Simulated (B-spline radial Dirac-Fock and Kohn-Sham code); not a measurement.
Core and valence levels of Db¹⁰⁴⁺

System: the Db¹⁰⁴⁺ ion, configuration 1s1 (predicted ground configuration); nuclear rms radius 5.9599 fm (A = 268).

Input of the calculation (task.json; shells as n, l, electrons):

```json
{"items": [{
  "Z": 105,
  "q": 104,
  "cfg": [[1, 0, 1]],
  "A": 268,
  "rrms": 5.9599,
  "do": ["binding"]
}]}
```

Command: `python xray_run.py task.json out`

Level of theory: multi-electron Dirac-Fock with separately optimised hole states, Breit and Lamb-shift corrections added in first order; an atomic code on a B-spline grid. Electron correlation is not included. Energies are counted from the vacuum level.

All terms are in eV, carry their sign (relaxation lowers the binding energy) and add up to the binding energy; ⟨r⟩ is the mean radius of the orbital in the initial state.

```
subshell  −ε (Koopmans)  relaxation  Breit  self-energy  vacuum polarisation  binding energy  ⟨r⟩ (bohr)
  K (1s)       181866.8        0.00   0.00      -624.95               194.16        181436.0       0.011
```

For the deepest level, K (1s), the Breit terms make up 0.000 % of the binding energy, QED -0.237 % and orbital relaxation 0.000 %.

Going to the tabulated ground configuration of the next ion removes an electron from K (1s), computed at 181436.0 eV. NIST lists 181445 ± 10 eV as the ionisation energy of this species (theoretical), +9.01 eV from the computed value, within the stated uncertainty.
